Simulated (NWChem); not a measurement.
|  | SMILES | formula | geometry optimised at |
|---|---|---|---|
| A | [F][W](=[O])([SH])=[S] | WHS2OF | PBE-D3(BJ)/def2-SVP |
| B | C=C1OCC1=O | C4H4O2 | B3LYP/6-31G* (spherical d) |
| C | [NH2][Sn][Cl] | SnNH2Cl, singlet | PBE-D3(BJ)/def2-SVP |
| D | C/C(Cl)=C\F | C3H4ClF | PBE0/def2-SVP |

### Question
Rank by dipole moment, lowest first, as NWChem gives it at Hartree-Fock/def2-SVP; def2 core potentials past Kr. Flexible species stand in one conformer each, which need not be the lowest.

### Answer
D (0.38 D), B (1.17 D), A (2.90 D), C (3.48 D)
